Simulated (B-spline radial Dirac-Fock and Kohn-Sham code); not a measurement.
# 3p3/2 emission of Rn⁴⁺

System: Rn⁴⁺, [Xe] 4f14 5d10 6s2 6p2.

Input of the calculation (task.json; shells as n, l, electrons):

```json
{"items": [{
  "Z": 86,
  "q": 4,
  "cfg": [[1, 0, 2], [2, 0, 2], [2, 1, 6], [3, 0, 2], [3, 1, 6], [3, 2, 10], [4, 0, 2], [4, 1, 6], [4, 2, 10], [4, 3, 14], [5, 0, 2], [5, 1, 6], [5, 2, 10], [6, 0, 2], [6, 1, 2]],
  "A": 222,
  "rrms": 5.6915,
  "do": ["binding", "quiet", "decay"],
  "holes": ["K", "L1", "L2", "L3", "M1", "M2", "M3", "M4", "M5", "N1", "N2", "N3", "N4", "N5", "N6", "N7"]
}]}
```

Command: `python xray_run.py task.json out`

The computed values come from a B-spline atomic structure program: independent-particle rates on relativistic LDA orbitals of the hole state (multipoles up to L = 3, Coulomb Auger matrix elements, transition energies from Dirac-Fock).

```csv
line,multipole,energy (eV),width (meV),share (%)
M3-M4,E1,522.1,0.141,0.155
M3-M5,E1,650.1,2.58,2.85
M3-N1,E1,2438.4,13.7,15.1
M3-N2,E2,2582.2,0.0419,0.0462
M3-N3,E2,2739.5,0.0352,0.0388
M3-N4,E1,2971.9,6.80,7.50
M3-N5,E1,3001.2,52.0,57.3
M3-N6,E2,3307.0,0.105,0.116
M3-N7,E2,3313.8,0.620,0.684
M3-O1,E1,3321.7,3.24,3.57
M3-O4,E1,3489.2,1.23,1.36
M3-O5,E1,3493.7,9.53,10.5
M3-P1,E1,3523.5,0.649,0.715
```

The listed lines hold 100.0 % of the radiative rate. The radiative width is 0.0907 eV in the length form and 0.0900 eV in the velocity form; the two differ because the transition energies are not eigenvalue differences of the potential that gave the orbitals.
